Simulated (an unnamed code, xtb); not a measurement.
Relative energy of two isomers of C3HF2NO

Structure I: `Fc1ncoc1F`, a singlet. Structure II: `Fc1cnc(F)o1`, a singlet. Both are isolated molecules in the gas phase, relaxed with r2SCAN-D4/def2-SVP.

Energies in hartree; the thermal terms are from r2SCAN-D4/def2-SVP harmonic frequencies (ideal gas, rigid rotor, one conformer each, 298.15 K, 1 atm) and include the zero-point energy:

|  | I | II |
| --- | --- | --- |
| E, CCSD(T)/def2-SVP | −443.100091 | −443.108204 |
| E, MP2/def2-SVP | −443.047256 | −443.055550 |
| E, MP2/def2-TZVPP | −443.875731 | −443.882860 |
| zero-point energy | 0.043032 | 0.043137 |
| H(298 K) − E | 0.048965 | 0.049004 |
| G(298 K) − E | 0.014012 | 0.014198 |

Q: Correct the CCSD(T) difference for the basis set by the MP2 change, then work out ΔE, ΔE₀, ΔH and ΔG for I → II in kcal/mol (1 Eh = 627.51 kcal/mol) and the equilibrium ratio [II]/[I].

A: 1. Differences II − I: CCSD(T) −0.008113, MP2 in the small set −0.008294, MP2 in the large set −0.007129 Eh.
2. ΔE = −0.008113 + (−0.007129 − (−0.008294)) = −0.006948 Eh = −4.36 kcal/mol.
3. ΔE₀ = ΔE + ΔZPE = −0.006948 + (+0.000105) Eh = −4.29 kcal/mol.
4. ΔH = ΔE + (+0.000039) Eh = −4.34 kcal/mol.
5. ΔG = ΔE + (+0.000186) Eh = −4.24 kcal/mol, so ΔS = (ΔH − ΔG)/T = −1.3 J/(mol K).
6. kT = 0.9442 mEh, so K = [II]/[I] = exp(−ΔG/kT) = exp(+7.16) ≈ 1.3 × 10^3.

Structure II is favoured at this temperature. An error of 1 kcal/mol in ΔG would change K by a factor of 5.4. Mirror images and further conformers aren't counted.

As drawn, both hold the same kinds of bond in the same numbers.

Other levels gave ΔE = −4.4 (GFN2-xTB); −4.8 (HF/STO-3G, GFN2-xTB geometries); −4.4 (r2SCAN-D4/def2-SVP//GFN2-xTB); −4.6 (r2SCAN-D4/def2-SVP); −6.6 (HF/def2-SVP); −5.2 (MP2/def2-SVP); −5.1 (CCSD(T)/def2-SVP) kcal/mol. The correlated steps freeze 7 core orbitals. Programs: unnamed code, xtb 6.7.1.

Wall-clock times with 8 atoms in the input: unnamed code (12 runs), 1.5 s to 3.3 min each. They ran on 2 threads of Intel Xeon at 2.5 GHz (Skylake/Cascade Lake). The hosts were shared, so the times are rough. The unnamed code was a development build.
